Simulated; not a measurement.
Gas-phase electronic energies from the program, PBE0-D4/def2-TZVP geometries. CBS: MP2 limit from def2 TZ/QZ plus the TZ coupled-cluster correction, frozen cores. This one scheme is used for every species. DFT in def2-TZVPP. B3LYP here is the variant with VWN-RPA as its local correlation; programs differ in this. For Se outer-core shells are correlated without core-valence functions, which leaves a few kJ/mol of doubt a bond. Scalar relativity is left out up to krypton. One conformer a species, not always the lowest.

`N=C(O)[SiH2][SeH]` + `N[SiH3]` → `[SiH3]N[SiH2][SeH]` + `N=CO`  (ligand exchange at the Si–C bond)

`N=C(O)[SiH2][SeH]`:

Z-matrix (Å, degrees):
```
Si
Se 1 2.274
C 1 1.898 2 110.0
H 1 1.478 2 111.9 3 -119.4
H 1 1.482 2 105.0 3 118.8
H 2 1.470 1 92.2 3 65.7
O 3 1.352 1 114.1 2 79.8
N 3 1.264 1 118.2 2 -98.2
H 7 0.967 3 109.8 1 -176.1
H 8 1.024 3 113.5 1 177.5
```

`N[SiH3]`:

```xyz
7

N    -0.188   -0.423   -0.961
Si    0.085    0.161    0.634
H     0.597   -0.596   -1.569
H    -0.976   -0.084   -1.488
H     1.124   -0.695    1.262
H     0.552    1.577    0.740
H    -1.194    0.060    1.382
```

`[SiH3]N[SiH2][SeH]`:

Cartesian coordinates in Å:
```
Si 1.424 0.999 -0.115
N 0.522 -0.427 -0.504
Si -1.186 -0.607 -0.437
Se -2.098 -0.113 1.598
H 1.969 0.985 1.270
H 2.568 1.140 -1.054
H 0.498 2.149 -0.258
H 1.042 -1.283 -0.628
H -1.486 -2.006 -0.829
H -1.878 0.360 -1.323
H -1.378 -1.197 2.280
```

`N=CO`:

```xyz
6

N    -0.815   -0.207   -0.607
C     0.034    0.217    0.219
O     1.249   -0.327    0.331
H    -1.679    0.323   -0.553
H    -0.082    1.041    0.925
H     1.292   -1.046   -0.316
```

| level | ΔE (kJ/mol) | difference from CCSD(T)/CBS |
| --- | --- | --- |
| PBE-D4 | -82.8 | 9.2 |
| r2SCAN-D4 | -90.0 | 2.0 |
| PBE0-D4 | -89.0 | 3.0 |
| B3LYP-D4 | -90.6 | 1.4 |
| ωB97X-V | -90.7 | 1.3 |
| ωB97M-V | -91.5 | 0.5 |
| B2PLYP | -90.2 | 1.8 |
| PBE | -80.8 | 11.2 |
| r2SCAN | -89.6 | 2.4 |
| PBE0 | -87.2 | 4.8 |
| B3LYP | -87.2 | 4.8 |
| HF/def2-TZVPP | -101.3 | -9.3 |
| MP2/def2-TZVPP | -93.9 | -1.9 |
| SCS-MP2/def2-TZVPP | -93.8 | -1.8 |
| CCSD/def2-TZVPP | -93.2 | -1.2 |
| CCSD(T)/def2-TZVPP | -91.2 | 0.8 |
| HF/def2-QZVPP | -102.4 | -10.4 |
| MP2/def2-QZVPP | -94.8 | -2.8 |
| SCS-MP2/def2-QZVPP | -94.5 | -2.5 |
| HF/CBS(def2) | -102.5 | -10.5 |
| MP2/CBS(def2) | -94.7 | -2.7 |
| CCSD/CBS(def2) | -94.1 | -2.1 |
| CCSD(T)/CBS | -92.0 | 0 |

Largest T1 diagnostic among the species: 0.014.

The D4 term adds −3.4 kJ/mol with B3LYP and −1.8 kJ/mol with PBE0; it sums over pairs of atoms, weighted by their polarisabilities, and B3LYP, whose exchange is more repulsive, gets the larger term. From PBE to PBE0 (25 % exact exchange), in def2-TZVPP and without D4, ΔE moves by −6.4 kJ/mol.

CCSD(T)/CBS has its own doubt, a few kJ/mol and more with outer-core shells, so smaller differences from it don't rank the levels.

Wall times of runs on species here (6 to 11 atoms): PBE-D4/def2-TZVPP single point (4 runs), 0.65 to 3.3 s each; B97M-V/def2-TZVPP single point (2 runs), 2 to 3.3 s each; r2SCAN-D4/def2-TZVPP single point (4 runs), 1.2 to 6.5 s each; PBE0-D4/def2-TZVP vibrational analysis (2 runs), 15 to 23 s each; PBE0-D4/def2-TZVP relaxation (4 runs), 4 to 83 s each; CCSD(T)/def2-QZVPP single point (2 runs), 49 s to 9.2 min each. They ran on 2 to 4 threads of Arm Neoverse V1 or Arm Neoverse V2. The hosts were shared, so the times are rough. The program was a development build.
